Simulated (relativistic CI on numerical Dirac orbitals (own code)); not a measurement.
## Lr4+ (5f13) in a crystal field

Calculated by Dirac-Coulomb-Breit CI, orbitals from a KLI potential per configuration, QED by a radiative potential, valence Slater integrals scaled by 0.7, one configuration in a parametric crystal field (own radial code).

Field parameters in Wybourne normalisation. The field is a parameter set, without covalency.

S is read from ⟨S²⟩ = S(S + 1).

Levels (cm⁻¹, degeneracy): 0 (2), 137 (2), 1057 (2), 1840 (2), 20595 (2), 21192 (2), 22269 (2).

**Question.** Which field gives this pattern?
A. D3h, B20 = 2680, B40 = 770, B60 = -2880, B66 = -440 cm⁻¹
B. D3h, B20 = 3230, B40 = 150, B60 = -2820, B66 = 1510 cm⁻¹
C. D3h, B20 = 3650, B40 = -2310, B60 = -2320, B66 = 880 cm⁻¹

**Answer.** B. D3h, B20 = 3230, B40 = 150, B60 = -2820, B66 = 1510 cm⁻¹, ground level with S = 0.50.
